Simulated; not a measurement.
`CC[SiH](C)F` → `C[SiH2]F` + `C=C` at 600 K and 1 bar (β-hydride elimination).

Calculated with an electronic-structure code (gas phase, PBE0-D4/def2-TZVP geometries, no zero-point term in ΔE). CBS: MP2 limit from def2 TZ/QZ plus the TZ coupled-cluster correction, frozen cores. This one scheme is used for every species. Each species was taken in one conformer, which may not be the lowest.

```json
{"species": "`CC[SiH](C)F`", "CCSD(T)/CBS energy (Eh)": "-508.54021", "H − E (kJ/mol)": "369.9", "S (J/(mol·K))": "465.1"}
{"species": "`C[SiH2]F`", "CCSD(T)/CBS energy (Eh)": "-430.00374", "H − E (kJ/mol)": "191.4", "S (J/(mol·K))": "351.0"}
{"species": "`C=C`", "CCSD(T)/CBS energy (Eh)": "-78.48111", "H − E (kJ/mol)": "161.6", "S (J/(mol·K))": "257.2"}
```

H − E and S are ideal-gas, rigid-rotor, harmonic terms from PBE0-D4/def2-TZVP, for one conformer and one mirror image of each species. 1 Eh = 2625.50 kJ/mol, R = 8.31446 J/(mol·K).

Q: By hand: ΔE, ΔH, ΔS and ΔG.

A: ΔE = (-430.00374) + (-78.48111) − (-508.54021) = 0.05536 Eh = 145.3 kJ/mol. Δ(H − E) = 191.4 + 161.6 − 369.9 = -16.9, so ΔH = 128.4 kJ/mol. ΔS = 351.0 + 257.2 − 465.1 = 143.1 J/(mol·K). ΔG = 128.4 − 600 × (143.1)/1000 = 42.5 kJ/mol.

Q: By hand: the equilibrium constant, and the temperature at which ΔG would vanish if ΔH and ΔS stayed fixed.

A: log₁₀ K = −ΔG/(RT ln 10) = -3.7. ΔG = 0 at ΔH/ΔS = 897 K.

The number of gas molecules changes by +1, which sets the sign of ΔS. A doubt of 5 kJ/mol in ΔE shifts log₁₀ K by 0.4 here. Other conformers and mirror images would add mixing entropy, several J/(mol·K) or more a flexible species. These are equilibria of isolated gas molecules and say nothing of rates. Largest T1 diagnostic: 0.011 (customary marks: 0.02 for closed shells, 0.045 for open ones).

Wall times of runs on species here (6 to 14 atoms): PBE0-D4/def2-TZVP relaxation (3 runs), 2.9 to 10 s each; PBE0-D4/def2-TZVP vibrational analysis (3 runs), 12 to 81 s each. They ran on 2 to 4 threads of AMD EPYC 7R13 or AMD EPYC 9R45. The hosts were shared with other jobs. The program was a development build.
